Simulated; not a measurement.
Values are calculated unless marked as measured or tabulated.
Species: At+. Configuration: [Hg] 6p4.

Level of theory: scalar-relativistic Kohn-Sham, PBEsol, spin-polarised, spherical densities, finite nucleus; open shells are filled with parallel spins first (spin-orbit coupling, left out, can overturn this in heavy ions); Fermi nuclear charge, rms radius 5.5391 fm (a radial shooting solver on a logarithmic mesh with Libxc functionals).

Energy parts (eV):
| part | energy |
|---|---|
| total | -621879.52 |
| kinetic | 709880.93 |
| electron-nucleus | -1557205.24 |
| Hartree | 236462.02 |
| exchange-correlation | -11017.23 |

Orbitals (lengths in bohr, moments of r in powers of bohr):
| orbital | occ. | eigenvalue (eV) | <r^4> |
|---|---|---|---|
| 1s up | 1 | -95834.01 | 2.957e-07 |
| 1s down | 1 | -95833.97 | 2.957e-07 |
| 2s up | 1 | -17383.32 | 0.00004201 |
| 2s down | 1 | -17383.30 | 0.00004201 |
| 2p up | 3 | -14794.57 | 0.00003571 |
| 2p down | 3 | -14794.54 | 0.00003571 |
| 3s up | 1 | -4248.100 | 0.001497 |
| 3s down | 1 | -4248.075 | 0.001497 |
| 3p up | 3 | -3513.266 | 0.001699 |
| 3p down | 3 | -3513.239 | 0.001699 |
| 3d up | 5 | -2795.896 | 0.001305 |
| 3d down | 5 | -2795.871 | 0.001305 |
| 4s up | 1 | -1006.953 | 0.03190 |
| 4s down | 1 | -1006.913 | 0.03189 |
| 4p up | 3 | -766.1620 | 0.04316 |
| 4p down | 3 | -766.1194 | 0.04315 |
| 4d up | 5 | -497.5199 | 0.05662 |
| 4d down | 5 | -497.4723 | 0.05661 |
| 4f up | 7 | -203.5509 | 0.08091 |
| 4f down | 7 | -203.4980 | 0.08088 |
| 5s up | 1 | -195.3446 | 0.6894 |
| 5s down | 1 | -195.2342 | 0.6889 |
| 5p up | 3 | -125.7914 | 1.189 |
| 5p down | 3 | -125.6799 | 1.184 |
| 5d up | 5 | -48.6374 | 3.405 |
| 5d down | 5 | -48.3855 | 3.310 |
| 6s up | 1 | -28.4116 | 25.64 |
| 6s down | 1 | -27.2387 | 25.21 |
| 6p up | 3 | -15.0819 | 72.18 |
| 6p down | 1 | -13.7246 | 76.77 |

The highest occupied level is 6p down at -13.725 eV. Spin moment in Bohr magnetons: 2.

Time and hardware: the calculation behind this took 0.23 s on one thread (processor not recorded).
